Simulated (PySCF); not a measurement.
Molfile (atoms numbered from 1):
```
C7H18AlP
     RDKit          3D

 27 27  0  0  0  0  0  0  0  0999 V2000
   -2.3562   -0.5024    1.3154 C   0  0  0  0  0  0  0  0  0  0  0  0
   -1.5866   -0.6762    0.0103 C   0  0  0  0  0  0  0  0  0  0  0  0
   -2.4459   -0.4090   -1.2208 C   0  0  0  0  0  0  0  0  0  0  0  0
   -0.1293    0.4540    0.0020 P   0  0  2  0  0  0  0  0  0  0  0  0
   -0.5150    2.8841    0.0805 Al  0  0  0  0  0  4  0  0  0  0  0  0
    1.1212   -0.1435   -1.2229 C   0  0  0  0  0  0  0  0  0  0  0  0
    2.1812   -0.1485   -0.0921 C   0  0  2  0  0  0  0  0  0  0  0  0
    3.2477   -1.2210   -0.1641 C   0  0  0  0  0  0  0  0  0  0  0  0
    1.1950   -0.2247    1.1013 C   0  0  0  0  0  0  0  0  0  0  0  0
   -3.2193   -1.1861    1.3408 H   0  0  0  0  0  0  0  0  0  0  0  0
   -2.7338    0.5268    1.4193 H   0  0  0  0  0  0  0  0  0  0  0  0
   -1.7305   -0.7201    2.1949 H   0  0  0  0  0  0  0  0  0  0  0  0
   -1.1769   -1.7013   -0.0421 H   0  0  0  0  0  0  0  0  0  0  0  0
   -3.3075   -1.0949   -1.2378 H   0  0  0  0  0  0  0  0  0  0  0  0
   -1.8831   -0.5544   -2.1558 H   0  0  0  0  0  0  0  0  0  0  0  0
   -2.8316    0.6225   -1.2195 H   0  0  0  0  0  0  0  0  0  0  0  0
    1.0343    3.3245    0.0727 H   0  0  0  0  0  0  0  0  0  0  0  0
   -1.3192    3.0182    1.4669 H   0  0  0  0  0  0  0  0  0  0  0  0
   -1.3444    3.0862   -1.2835 H   0  0  0  0  0  0  0  0  0  0  0  0
    1.3215    0.4914   -2.0965 H   0  0  0  0  0  0  0  0  0  0  0  0
    0.8755   -1.1641   -1.5606 H   0  0  0  0  0  0  0  0  0  0  0  0
    2.6577    0.8456   -0.0723 H   0  0  0  0  0  0  0  0  0  0  0  0
    2.7963   -2.2263   -0.1860 H   0  0  0  0  0  0  0  0  0  0  0  0
    3.9196   -1.1713    0.7070 H   0  0  0  0  0  0  0  0  0  0  0  0
    3.8628   -1.1072   -1.0703 H   0  0  0  0  0  0  0  0  0  0  0  0
    1.4515    0.3486    2.0024 H   0  0  0  0  0  0  0  0  0  0  0  0
    0.9689   -1.2668    1.3824 H   0  0  0  0  0  0  0  0  0  0  0  0
  1  2  1  0
  2  3  1  0
  4  2  1  6
  4  5  1  0
  4  6  1  0
  6  7  1  0
  7  8  1  0
  7  9  1  0
  9  4  1  0
  1 10  1  0
  1 11  1  0
  1 12  1  0
  2 13  1  0
  3 14  1  0
  3 15  1  0
  3 16  1  0
  5 17  1  0
  5 18  1  0
  5 19  1  0
  6 20  1  0
  6 21  1  0
  7 22  1  1
  8 23  1  0
  8 24  1  0
  8 25  1  0
  9 26  1  0
  9 27  1  0
M  CHG  2   4   1   5  -1
M  END
```

Geometry: PBE0-D3(BJ)/def2-SVP; GIAO shifts from PySCF, gas phase, non-relativistic, averaged over equivalent atoms.

At WP04/pcSseg-1 (257 basis functions, 71 s wall time on 1 thread of an Arm Neoverse V1, shared host):
```tsv
atoms	δ (ppm)
C2	38.1
C7	34.0
C6/C9	32.4
C8	26.0
C1/C3	19.1
P4	11.8
Al5	19.8
H17/H18/H19	2.90
H22	2.70
H20/H26	2.05
H13	1.67
H21/H27	1.45
H10/H11/H12/H14/H15/H16	1.14
H23/H24/H25	1.14
```

Shifts are taken against calculated references (same method and geometry level): $^{13}$C (172.44 ppm) and $^{1}$H (31.56 ppm) vs TMS; H3PO4 for $^{31}$P (299.29 ppm); $^{27}$Al (483.51 ppm) vs AlH4-.

**Question.** Predict the values at PBE0/pcSseg-1 on the same geometry.

**Answer.** 
| atoms | δ at PBE0/pcSseg-1 | change |
| --- | --- | --- |
| C2 | 36.2 | -1.9 |
| C7 | 29.3 | -4.7 |
| C6/C9 | 31.4 | -1.0 |
| C8 | 26.0 | +0.0 |
| C1/C3 | 17.9 | -1.2 |
| P4 | -27.0 | -38.8 |
| Al5 | 20.4 | +0.6 |
| H17/H18/H19 | 3.76 | +0.86 |
| H22 | 2.81 | +0.11 |
| H20/H26 | 2.17 | +0.12 |
| H13 | 1.68 | +0.01 |
| H21/H27 | 1.45 | +0.00 |
| H10/H11/H12/H14/H15/H16 | 1.14 | +0.00 |
| H23/H24/H25 | 1.16 | +0.02 |

δ = σ(ref) − σ, references computed at the same level: TMS for $^{13}$C (σref 184.41), $^{1}$H (σref 31.27); $^{31}$P (σref 310.13) vs H3PO4; AlH4- for $^{27}$Al (σref 489.28).

The largest change is at P4 (phosphorus bonded to 3 C, Al, in a 4-membered ring). Cost: 257 basis functions, 85 s wall time on 1 thread of an Arm Neoverse V1, shared host. The order of the carbon signals changes between the two levels.

Experimental scales use liquid or dissolved standards, which lie at an offset from isolated H3PO4.
